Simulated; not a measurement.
All-electron atom: Lu in [Xe] 4f14 6s2 6p1 (not the ground configuration). Calculated with a radial shooting solver on a logarithmic mesh with Libxc functionals: scalar-relativistic Kohn-Sham, BLYP, spin-polarised, spherical densities, finite nucleus; open shells are filled with parallel spins first (spin-orbit coupling, left out, can overturn this in heavy ions); Fermi nuclear charge, rms radius 5.37 fm.

Radial electron density D(r) = 4 pi r^2 rho(r):

```
   r/bohr * D(r) (the largest magnitude, 129, reaches the edge; | marks zero)
 0.003496 |               *
 0.004814 |                      *
  0.00663 |                              *
  0.00913 |                                     *
  0.01257 |                                        *
  0.01731 |                                       *
  0.02384 |                                    *
  0.03284 |                                      *
  0.04522 |                                                 *
  0.06227 |                                                      *
  0.08576 |                                             *
   0.1181 |                                          *
   0.1626 |                                                 *
    0.224 |                                     *
   0.3084 |                       *
   0.4248 |                            *
    0.585 |                      *
   0.8056 |          *
    1.109 |     *
    1.528 |  *
    2.104 |*
    2.897 *
     3.99 *
    5.495 *
    7.567 *
    10.42 *
    14.35 *
```

D(r) has 4 maxima, at r = 0.0132, 0.0594, 0.165, 0.446 bohr, and minima at 0.0252, 0.108, 0.316 bohr, inside which lie 1.91, 11.12, 29.78 electrons.

Timing: the run behind this took 0.4 s of wall time on one thread (processor not recorded).
